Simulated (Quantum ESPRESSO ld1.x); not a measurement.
Results of a calculation; reference values are marked as such.
Rn2+, configuration [Hg] 6p4. Level of theory: non-relativistic Kohn-Sham, BLYP, spin-unpolarised, spherical densities, point nucleus; relativity is left out, which matters for an element this heavy (ld1.x of Quantum ESPRESSO 7.5).

Normalised radial functions P(r) = r R(r), r in bohr:

```
   r/bohr * 4f, o 7s (the largest magnitude, 1.65, reaches the edge; | marks zero, & curves that meet)
0.0005836                             &
0.0006848                             &
0.0008037                             &
0.0009431                             &
 0.001107                             &
 0.001299                             &
 0.001524                             &
 0.001789                             &
 0.002099                             &
 0.002463                             &
  0.00289                             &
 0.003392                             &
  0.00398                             *o
 0.004671                             *o
 0.005482                             *o
 0.006433                             *o
  0.00761                             *o
  0.00893                             *o
  0.01048                             *o
   0.0123                             *o
  0.01443                             *o
  0.01694                             &
  0.01987                             &
  0.02332                             &
  0.02737                             &
  0.03212                            o*
  0.03769                            o*
  0.04423                            o|*
   0.0519                            o|*
  0.06091                            o| *
  0.07148                            o|  *
  0.08388                             o   *
  0.09844                             |o    *
   0.1155                             |o       *
   0.1356                             | o         *
   0.1591                             |o             *
   0.1867                             |o                 *
   0.2191                             o                      *
   0.2571                           o |                         *
   0.3017                           o |                          *
    0.354                           o |                          *
   0.4155                            o|                        *
   0.4876                             |o                   *
   0.5722                             | o             *
   0.6714                             |  o        *
   0.7879                             |  o    *
   0.9246                             |o   *
    1.085                           o | *
    1.284                         o   |*
    1.506                        o    *
    1.768                        o    *
    2.074                          o  *
    2.434                             *o
    2.857                             *   o
    3.352                             *      o
    3.934                             *        o
    4.617                             *        o
    5.418                             *       o
    6.358                             *    o
    7.461                             *  o
    8.755                             * o
    10.27                             *o
    12.06                             &
    14.15                             &
```

4f: eigenvalue -262.57 eV, 0 radial nodes, <r> = 0.399 bohr, 90 % of the charge inside 0.624 bohr. 7s (empty): eigenvalue -10.722 eV, 6 radial nodes at r = 0.0223, 0.0829, 0.205, 0.449, 0.984, 2.37 bohr, <r> = 4.55 bohr, 90 % of the charge inside 6.40 bohr.

Cost: the calculation behind this took 0.7 s of wall time on one thread of Intel Xeon at 2.6 GHz. The host was shared with other jobs.
